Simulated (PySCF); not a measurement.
hexafluorobenzene anion (C₆F₆), SMILES c1(F)c(F)c(F)c(c(F)c1F)F (connectivity only; charge and spin as stated), charge -1, multiplicity 2.

Geometry: B3LYP-D3(BJ)/def2-SVPD. The spin state was assumed, not searched.

Two levels are set side by side: PBE/def2-SVPD (PySCF) and ωB97X/def2-SVPD (PySCF). Same geometry, gas phase. Differences are taken from unrounded values.

```csv
quantity,PBE
α-spin orbital gap (eV),2.21
β-spin orbital gap (eV),2.82
mean polarisability (bohr³),108.9
```

These are the PBE values. What does ωB97X give? (Estimate from the structure and the level; the computed values follow.)


| quantity | ωB97X | PBE minus ωB97X |
|---|---|---|
| α-spin orbital gap (eV) | 7.73 | -5.52 |
| β-spin orbital gap (eV) | 8.99 | -6.18 |
| mean polarisability (bohr³) | 92.6 | 16.3 |

Loosely held outer electrons make PBE densities more polarisable. Differences between two approximate levels are no errors against the true value.

Rough cost on one machine, each run with all the roots and properties that it gave: ωB97X against PBE within a factor of 2.
